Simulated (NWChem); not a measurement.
System: AlH₃OCl₂; SMILES of its parts O.[Cl][AlH][Cl]

```xyz
7

Al    -0.1721    -0.6863     0.0000
H     -0.2656    -2.2539     0.0000
Cl     0.3916     0.3100     1.8074
Cl     0.3916     0.3100    -1.8074
O     -2.0176     0.0445     0.0000
H     -2.1166     0.6128     0.7817
H     -2.1166     0.6128    -0.7817
```
Atoms are numbered in this order, from 1.

All runs: NWChem. Pople sets run with spherical d functions. Coordinates come from a PBE0/def2-SVP optimisation. B3LYP is NWChem's, with the RPA form of VWN correlation. Atomic charges in e: unrestrained fits to the electrostatic potential beside Mulliken populations; buried atoms are poorly determined by the fit.

For level B3LYP/def2-SVP:

```
Item          Value
------------  -----
ESP Al1        0.65
Mulliken Al1   0.65
Mulliken Cl3  -0.33
Mulliken Cl4  -0.33
ESP O5        -0.54
Mulliken O5   -0.21
```

### Question
What are these values for level Hartree-Fock/6-31G*?

### Answer
| Quantity | Value |
|---|---|
| ESP Al1 | 0.90 |
| Mulliken Al1 | 0.85 |
| Mulliken Cl3 | -0.43 |
| Mulliken Cl4 | -0.43 |
| ESP O5 | -0.67 |
| Mulliken O5 | -0.91 |
